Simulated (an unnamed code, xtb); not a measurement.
One start, two levels: H4O3Si2 (intended: SMILES O[SiH]1O[SiH2]O1), every atom displaced at random, sigma 0.20 A.

```xyz
9

O     -0.1613     1.9112    -1.1016
Si     0.2574     0.2006    -0.8002
O      0.6215     0.1281     1.1440
Si    -0.3131    -0.9121     1.2501
O     -0.6866    -1.0751    -0.7303
H      0.6139     2.4987    -0.8171
H      1.3614    -0.1241    -2.0651
H     -0.0177    -2.1646     1.3535
H     -1.6755    -0.4627     1.7667
```
Charge 0, spin multiplicity 1.

With GFN2-xTB in xtb the first stationary point (minimum) lies 77.7 kcal/mol below the start; the intended bonds are there; point group Cs.

### Question
What does B3LYP (VWN5)/def2-TZVP, restricted in the unnamed code give from the same start?

### Answer
The same connectivity: the first stationary point (minimum) lies 97.0 kcal/mol below the start; the intended bonds are there; point group Cs.
Distances (Å): O1–Si2 1.627, O1–H6 0.960, Si2–O3 1.673, Si2–O5 1.673, Si2–H7 1.471, O3–Si4 1.679, Si4–O5 1.679, Si4–H8 1.476, Si4–H9 1.475; angles (°): Si2–O1–H6 119.4, O1–Si2–O3 113.8, O1–Si2–O5 113.8, O1–Si2–H7 109.8, O3–Si2–O5 89.8, O3–Si2–H7 114.3, O5–Si2–H7 114.3, Si2–O3–Si4 90.4, O3–Si4–O5 89.3, O3–Si4–H8 113.5, O3–Si4–H9 114.0, O5–Si4–H8 113.5, O5–Si4–H9 114.0, H8–Si4–H9 111.0 (the first ones only).  Bonds are judged by distance (1.2 times the sum of covalent radii, 1.32 for bridging hydrogen, 1.5 where pieces are held stiffly; atoms across a flat four-ring of two O, N, S or halogen bridges, and doubly bridged s-block atoms, are not joined).
